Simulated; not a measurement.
`[CH3][Zn][SiH2]Cl` + `C=N` → `[CH3][Zn][CH]=N` + `[SiH3]Cl`  (formal exchange of groups at a Zn–Si bond)

Gas-phase electronic energies from the program, PBE0-D4/def2-TZVP geometries. CCSD(T)/CBS adds triple-zeta CCSD(T) − MP2 to the extrapolated MP2 energy (def2 sets, frozen cores). This one scheme is used for every species. DFT in def2-TZVPP. Scalar relativity is left out up to krypton. One conformer a species, not always the lowest.

CCSD(T)/CBS gives +10.9 kcal/mol.

(1) Another level gave +11.7 kcal/mol. Which?
A. MP2/def2-TZVPP
B. PBE0-D4/def2-TZVPP
C. HF/def2-TZVPP
D. CCSD/def2-TZVPP

Largest T1 diagnostic among the species: 0.015.

Answers

(1) C. HF/def2-TZVPP 11.7, CCSD/def2-TZVPP 10.3, PBE0-D4 12.8, MP2/def2-TZVPP 8.9 kcal/mol.

From PBE to PBE0 (25 % exact exchange), in def2-TZVPP and without D4, ΔE moves by +0.8 kcal/mol. In def2-TZVPP, CCSD(T) changes the Hartree–Fock value by −1.8 kcal/mol (the triples alone add −0.4 kcal/mol) and MP2 changes it by −2.8 kcal/mol.

CCSD(T)/CBS has its own doubt, a few kJ/mol, so smaller differences from it don't rank the levels.

Wall-clock times of runs on species here (5 to 9 atoms): PBE0-D4/def2-TZVPP single point (4 runs), 0.8 to 3.3 s each; PBE0-D4/def2-TZVP relaxation (4 runs), 5.5 to 26 s each. They ran on 2 to 4 threads of Arm Neoverse V2 or virtual AMD Turin (where recorded). Some hosts were shared, so the times are rough. The program was a development build.
